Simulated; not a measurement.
The calcium ion Ca2+, 18 electrons, occupied as [Ne] 3s1.75 3p6 4f0.25 (fractional occupations, a model configuration).

All-electron calculation, non-relativistic Kohn-Sham, exchange-only LDA, spin-polarised, spherical densities, point nucleus; open shells are filled with parallel spins first. Program: a radial shooting solver on a logarithmic mesh with Libxc functionals.

Energy parts (hartree):
part                   energy
total              -673.02562
kinetic             673.02562
electron-nucleus  -1585.68766
Hartree             271.76876
exchange            -32.13235

Orbitals (lengths in bohr, moments of r in powers of bohr):
1s up: occ. 1; eigenvalue (hartree) -144.5645; <r> 0.07755
1s down: occ. 1; eigenvalue (hartree) -144.5604; <r> 0.07755
2s up: occ. 1; eigenvalue (hartree) -15.68775; <r> 0.3681
2s down: occ. 1; eigenvalue (hartree) -15.68330; <r> 0.3680
2p up: occ. 3; eigenvalue (hartree) -12.92564; <r> 0.3293
2p down: occ. 3; eigenvalue (hartree) -12.92127; <r> 0.3292
3s up: occ. 1; eigenvalue (hartree) -2.32755; <r> 1.153
3s down: occ. 0.75; eigenvalue (hartree) -2.31291; <r> 1.155
3p up: occ. 3; eigenvalue (hartree) -1.64428; <r> 1.248
3p down: occ. 3; eigenvalue (hartree) -1.63074; <r> 1.251
4f up: occ. 0.25; eigenvalue (hartree) -0.17475; <r> 7.237
4f down: occ. 0; eigenvalue (hartree) -0.13499; <r> 7.823

The highest occupied level is 4f up at -4.755 eV. The spin density at the nucleus is 6.768 e/bohr^3 (1s 0.057, 2s -0.011, 3s 6.722), a Fermi contact field of 355 T. Summed over all electrons, <r^2> = 29.35 bohr^2, which gives a Langevin (diamagnetic) susceptibility term of -23.2 x 10^-6 cm^3/mol. The electron density at the nucleus is 5284 e/bohr^3. Virial ratio -V/T = 2.00000. Spin moment in Bohr magnetons: 0.5. The density falls to 0.001 e/bohr^3 at r = 2.98 bohr.

Cost: the calculation behind this took 0.1 s (wall time) on one thread (processor not recorded).
